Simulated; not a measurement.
Problem. Coulomb parameter of the 5f shell of the protactinium ion Pa3+ in the model configuration [Rn] 5f1 6d1, as a second difference U = [E(n + 0.5) + E(n - 0.5) - 2 E(n)] / (0.5)^2 with all orbitals relaxed. "Bare": the charge of the atom changes with n. "Screened": the 6d shell takes up the change at fixed total charge, which measures U(5f,5f) + U(6d,6d) - 2 U(5f,6d). All-electron calculation, scalar-relativistic Kohn-Sham, PBE, spin-unpolarised, spherical densities, finite nucleus; Fermi nuclear charge, rms radius 5.6995 fm. Program: a radial shooting solver on a logarithmic mesh with Libxc functionals. Estimate both.

Solution. U(bare) = 13.408 eV, U(screened by 6d) = 2.092 eV, against the Slater integral F0(5f,5f) = 17.445 eV with frozen orbitals.

Run times: 5 timed runs behind this took 0.17 s of wall time each, on one thread (processor not recorded).
